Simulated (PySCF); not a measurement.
C2H6Al (SMILES [CH3][Al][CH3]), doublet, at a GFN2-xTB geometry (such geometries of metal compounds can be far from the true shape) (the spin is typed, not shown lowest); PySCF with M062X/6-31G, IEF-PCM(dichloromethane).

PySCF was given this input:
```python
from pyscf import gto, scf, dft, solvent

mol = gto.M(
    atom='''
Al    0.32681103    0.17538728    0.42436993
C     1.17816663    0.09040025   -1.40360172
H     1.22899060   -0.93213525   -1.79640347
H     2.20650524    0.47286056   -1.39213459
H     0.63194794    0.68222746   -2.14779866
C    -1.57886108   -0.30563739    0.88327671
H    -1.82425636   -1.34230856    0.62366657
H    -2.30774237    0.32601711    0.36160559
H    -1.77982181   -0.19527326    1.95620546
''',
    basis='6-31g',
    spin=1,
    verbose=4,
)

mf = dft.UKS(mol)
mf.xc = 'm062x'
mf = mf.PCM()
mf.with_solvent.method = 'IEF-PCM'
mf.with_solvent.eps = 8.93
mf.kernel()
```

What does PySCF print? Leave out banner, timings and long lists.


```
PySCF version 2.14.0

[INPUT] verbose = 4
[INPUT] num. atoms = 9
[INPUT] num. electrons = 31
[INPUT] charge = 0
[INPUT] spin (= nelec alpha-beta = 2S) = 1
[INPUT] symmetry False subgroup None
[INPUT] Mole.unit = angstrom
[INPUT] Symbol           X                Y                Z      unit          X                Y                Z       unit  Magmom
[INPUT]  1 Al     0.326811030000   0.175387280000   0.424369930000 AA    0.617583341187   0.331433924932   0.801942943201 Bohr   0.0
[INPUT]  2 C      1.178166630000   0.090400250000  -1.403601720000 AA    2.226412259802   0.170831714092  -2.652422838768 Bohr   0.0
[INPUT]  3 H      1.228990600000  -0.932135250000  -1.796403470000 AA    2.322455643665  -1.761480333553  -3.394710567518 Bohr   0.0
[INPUT]  4 H      2.206505240000   0.472860560000  -1.392134590000 AA    4.169690596018   0.893576953508  -2.630753103634 Bohr   0.0
[INPUT]  5 H      0.631947940000   0.682227460000  -2.147798660000 AA    1.194208531583   1.289223054058  -4.058751238108 Bohr   0.0
[INPUT]  6 C     -1.578861080000  -0.305637390000   0.883276710000 AA   -2.983615029935  -0.577570960527   1.669151074107 Bohr   0.0
[INPUT]  7 H     -1.824256360000  -1.342308560000   0.623666570000 AA   -3.447344901396  -2.536595553059   1.178559010347 Bohr   0.0
[INPUT]  8 H     -2.307742370000   0.326017110000   0.361605590000 AA   -4.361001045355   0.616083049822   0.683335530212 Bohr   0.0
[INPUT]  9 H     -1.779821810000  -0.195273260000   1.956205460000 AA   -3.363375771428  -0.369012980851   3.696692562779 Bohr   0.0

nuclear repulsion = 86.7405996958322
number of shells = 29
number of NR pGTOs = 114
number of NR cGTOs = 43
basis = 6-31g
ecp = {}

******** <class 'pyscf.solvent._attach_solvent.PCMUKS'> ********
method = PCMUKS
initial guess = minao
damping factor = 0
level_shift factor = 0
DIIS = <class 'pyscf.scf.diis.CDIIS'>
diis_start_cycle = 1
diis_space = 8
diis_damp = 0
SCF conv_tol = 1e-09
SCF conv_tol_grad = None
SCF max_cycles = 50
direct_scf = True
direct_scf_tol = 1e-13
number electrons alpha = 16  beta = 15
XC library pyscf.dft.libxc version 7.1.2
    S. Lehtola, C. Steigemann, M. J. T. Oliveira, and M. A. L. Marques,  SoftwareX 7, 1–5 (2018)
XC functionals = m062x
    Y. Zhao and D. G. Truhlar,  Theor. Chem. Acc. 120, 215 (2008)
    Y. Zhao and D. G. Truhlar,  Theor. Chem. Acc. 120, 215 (2008)
radial grids:
    Treutler-Ahlrichs [JCP 102, 346 (1995); DOI:10.1063/1.469408] (M4) radial grids

becke partition: Becke, JCP 88, 2547 (1988); DOI:10.1063/1.454033
pruning grids: <function nwchem_prune>
grids dens level: 3
symmetrized grids: False
atomic radii adjust function: <function treutler_atomic_radii_adjust>
small_rho_cutoff = 0
******** <class 'pyscf.solvent.pcm.PCM'> (In testing) ********

WARN: PCM is an experimental feature. It is still in testing.
Features and APIs may be changed in the future.

lebedev_order = 29 (302 grids per sphere)
eps = 8.93
frozen = False
Set gradient conv threshold to 3.16228e-05
tot grids = 106264
PCM E_diel = -0.000437423721037798
Solvent Energy = -0.000437423721037798
init E= -322.043939571071

PCM E_diel = -0.00280533308983719
Solvent Energy = -0.00280533308983719
cycle= 1 E= -322.065066436647  delta_E= -0.0211  |g|= 0.243  |ddm|= 1.77
PCM E_diel = -0.00222478739198386
Solvent Energy = -0.00222478739198386
cycle= 2 E= -322.078241099553  delta_E= -0.0132  |g|= 0.212  |ddm|= 0.473
PCM E_diel = -0.00249195123069709
Solvent Energy = -0.00249195123069709
cycle= 3 E= -322.103467012771  delta_E= -0.0252  |g|= 0.0168  |ddm|= 0.182
PCM E_diel = -0.00255275068131719
Solvent Energy = -0.00255275068131719
cycle= 4 E= -322.10410144321  delta_E= -0.000634  |g|= 0.00347  |ddm|= 0.0938
PCM E_diel = -0.00257877570063005
Solvent Energy = -0.00257877570063005
cycle= 5 E= -322.104147812154  delta_E= -4.64e-05  |g|= 0.000926  |ddm|= 0.0307
PCM E_diel = -0.00258296687978464
Solvent Energy = -0.00258296687978464
cycle= 6 E= -322.104150714268  delta_E= -2.9e-06  |g|= 0.000201  |ddm|= 0.00723
PCM E_diel = -0.0025839109296002
Solvent Energy = -0.0025839109296002
cycle= 7 E= -322.104150820203  delta_E= -1.06e-07  |g|= 3.84e-05  |ddm|= 0.00106
PCM E_diel = -0.00258379077002205
Solvent Energy = -0.00258379077002205
cycle= 8 E= -322.104150822789  delta_E= -2.59e-09  |g|= 1.95e-05  |ddm|= 0.000165
PCM E_diel = -0.00258379969047615
Solvent Energy = -0.00258379969047615
cycle= 9 E= -322.104150823067  delta_E= -2.78e-10  |g|= 7.55e-06  |ddm|= 3.52e-05
PCM E_diel = -0.00258381031512013
Solvent Energy = -0.00258381031512013
Extra cycle  E= -322.104150823098  delta_E= -3.1e-11  |g|= 6.82e-06  |ddm|= 1.53e-05
converged SCF energy = -322.104150823098  <S^2> = 0.75200656  2S+1 = 2.0020056
```
